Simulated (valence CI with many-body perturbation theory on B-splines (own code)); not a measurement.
## Th X: calculated level list

Computed by valence CI with perturbative core correlation (CI+MBPT): three valence electrons over a frozen Dirac-Fock core [Xe] 4f14 5d10, a basis of 7 s, 7 p, 7 d, 7 f, 4 g, 2 h functions for each j, with the one-electron correlation potential Σ1, the two-electron term Σ2, the three-electron term Σ3, Breit, model QED; selected CI, second order for the rest, scaled by the run's own slope (own B-spline code, finite nucleus).

No measured spectrum was set against this ion. As an estimate, levels hold to about 250 cm⁻¹ or 0.2 % of their energy and the worst to 1 %, as in measured heavy ions of charge 2 to 7; those with d or f electrons hold less well. Excitations out of the core, of the other parity, are not computed and may begin above about 59.4 eV (a cautious bound); beyond it only levels of the ground parity were kept, without lifetimes.

Levels 1 to 45 of 172, with energies above the lowest level, (6s^2 6p1/2) J=1/2. "Leading %" is the weight of the configuration and term that name the level; weights of strongly mixed levels are sums over their largest components and can fall short. In the jj column 3d3/2^4 stands for four electrons in 3d with j = 3/2.

```csv
No.,Configuration,Term,J,E (eV),Leading %,Leading jj,g
1,6s2 6p,2P°,1/2,0.000,99,6s^2 6p1/2 (99 %),0.665
2,6s2 6p,2P°,3/2,10.858,99,6s^2 6p3/2 (99 %),1.334
3,6s 6p2,4P,1/2,18.777,67,6s 6p1/2^2 (93 %),2.324
4,5f 6s2,2F°,5/2,21.474,99,5f5/2 6s^2 (99 %),0.856
5,5f 6s2,2F°,7/2,22.194,99,5f7/2 6s^2 (99 %),1.143
6,6s 6p2,4P,3/2,27.137,93,6s 6p1/2 6p3/2 (98 %),1.675
7,6s 6p2,2D,5/2,28.811,51,6s 6p1/2 6p3/2 (95 %),1.388
8,6s 6p2,2D,3/2,31.016,68,6s 6p1/2 6p3/2 (92 %),0.951
9,6s 6p2,2P,1/2,31.800,72,6s 6p1/2 6p3/2 (92 %),1.168
10,5f 6s 6p,4G,5/2,37.716,66,5f5/2 6s 6p1/2 (96 %),0.727
11,6s2 6d,2D,3/2,38.384,54,6s^2 6d3/2 (54 %),0.734
12,6s 6p2,4P,5/2,38.449,44,6s 6p3/2^2 (74 %),1.358
13,5f 6s 6p,4G,7/2,38.643,51,5f7/2 6s 6p1/2 (55 %),1.095
14,5f 6s 6p,4D,7/2,39.285,37,5f7/2 6s 6p1/2 (55 %),1.211
15,5f 6s 6p,4F,5/2,39.308,29,5f5/2 6s 6p1/2 (61 %),1.103
16,5f 6s 6p,4G,9/2,40.062,40,5f7/2 6s 6p1/2 (94 %),1.214
17,5f 6s 6p,4F,3/2,40.265,40,5f5/2 6s 6p1/2 (48 %),0.737
18,5f 6s 6p,2F,5/2,41.045,40,5f7/2 6s 6p1/2 (65 %),1.025
19,5f 6s 6p,2G,7/2,41.250,60,5f7/2 6s 6p1/2 (86 %),1.013
20,6s2 6d,2D,5/2,42.245,51,6s^2 6d5/2 (51 %),1.181
21,6s 6p2,2S,1/2,42.961,69,6s 6p3/2^2 (95 %),1.847
22,6s 6p2,2P,3/2,43.404,59,6s 6p3/2^2 (85 %),1.145
23,5f 6s 6p,4F,7/2,48.574,49,5f5/2 6s 6p3/2 (91 %),1.163
24,5f 6s 6p,4F,9/2,48.789,49,5f7/2 6s 6p3/2 (57 %),1.251
25,5f 6s 6p,4F,5/2,48.877,43,5f5/2 6s 6p3/2 (96 %),1.101
26,5f 6s 6p,4G,11/2,49.311,100,5f7/2 6s 6p3/2 (100 %),1.273
27,5f 6s 6p,4D,3/2,49.333,77,5f5/2 6s 6p3/2 (96 %),1.024
28,5f 6s 6p,4D,1/2,49.606,100,5f5/2 6s 6p3/2 (100 %),-0.003
29,5f 6s 6p,2F,7/2,49.895,45,5f7/2 6s 6p3/2 (93 %),1.195
30,6p3,2P°,3/2,50.341,41,6p1/2^2 6p3/2 (90 %),1.328
31,5f 6s 6p,2F,5/2,50.357,46,5f7/2 6s 6p3/2 (78 %),1.048
32,5f 6s 6p,2G,9/2,50.980,84,5f5/2 6s 6p3/2 (55 %),1.137
33,6s2 7s,2S,1/2,51.389,98,6s^2 7s (98 %),2.000
34,5f 6s 6p,2D,3/2,52.095,78,5f7/2 6s 6p3/2 (87 %),0.808
35,5f 6s 6p,2F,5/2,52.438,63,5f5/2 6s 6p3/2 (78 %),0.960
36,5f 6s 6p,2G,7/2,52.543,59,5f5/2 6s 6p3/2 (84 %),0.983
37,5f 6s 6p,2F,7/2,52.995,52,5f7/2 6s 6p3/2 (83 %),1.052
38,5f 6s 6p,2G,9/2,53.193,87,5f7/2 6s 6p3/2 (94 %),1.124
39,5f 6s 6p,2D,3/2,53.550,91,5f5/2 6s 6p3/2 (89 %),0.786
40,5f 6s 6p,2D,5/2,54.234,83,5f7/2 6s 6p3/2 (89 %),1.190
41,6s 6p 6d,4F°,3/2,55.295,78,6s 6p1/2 6d3/2 (95 %),0.531
42,6s 6p 6d,4F°,5/2,56.209,48,6s 6p1/2 6d3/2 (86 %),1.053
43,6s 6p 6d,4D°,5/2,57.818,22,6s 6p1/2 6d5/2 (87 %),1.246
44,6s 6p 6d,4D°,3/2,58.163,29,6s 6p1/2 6d3/2 (80 %),1.303
45,6s 6p 6d,4D°,1/2,58.170,63,6s 6p1/2 6d3/2 (90 %),0.372
```

The ionisation energy to 6s2 1S_0 of the next ion comes out as 133.99 eV (NIST: 133 ± 2.2 eV (theoretical)). All 172 levels together are meant to be complete up to 59.372 eV.

Cost: the run behind this took 2.2 min on one thread of Intel Xeon at 2.3 GHz. The host was shared, so the time is rough.
